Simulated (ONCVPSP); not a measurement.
# PBEsol ONCV dataset for Sn, scalar-relativistic all-electron reference.

- Element: Sn (Z = 50)
- Generator: ONCVPSP 4.0.1
- Type: optimised norm-conserving Vanderbilt (ONCV)
- Functional: PBEsol
- Relativity: scalar-relativistic
- Frozen core: [Kr] 4d10
- Valence charge: 4
- Reference configuration: 5s2 5p2
- Partial waves: 5s: rc 1.65 bohr, ncon 4, nbas 9, qcut 4.6 1/bohr, 2 projectors, debl 3.5 Ha; 5p: rc 2.25 bohr, ncon 3, nbas 7, qcut 3 1/bohr, 2 projectors, debl 0.8 Ha
- Local potential: polynomial inside 1.50 bohr (lpopt 5, dvloc0 0 Ha)
- Core correction: polynomial model core, fcfact 0.45

All-electron outer shells of the reference configuration (PBEsol, scalar-relativistic, ld1.x):

```json
{"shell": "4p", "level (eV)": "-89.56", "outermost node (bohr)": "0.41", "outermost maximum (bohr)": "0.79"}
{"shell": "4d", "level (eV)": "-25.79", "outermost node (bohr)": "0.39", "outermost maximum (bohr)": "0.88"}
{"shell": "5s", "level (eV)": "-10.59", "outermost node (bohr)": "0.98", "outermost maximum (bohr)": "2.01"}
{"shell": "5p", "level (eV)": "-3.71", "outermost node (bohr)": "1.09", "outermost maximum (bohr)": "2.55"}
```

Question: Is a potential produced?

Answer: No. ONCVPSP 4.0.1 stopped with "ERROR pspot: first pseudo wave function has node, program will stop": the optimised pseudo-wave of the first projector has a node, so the radial equation cannot be inverted for a potential. It happened in the s channel.

The ONCVPSP run behind this lasted 0.44 s of wall time on one thread (processor not recorded). Command: `oncvpsp.x < Sn.dat > Sn.out`.
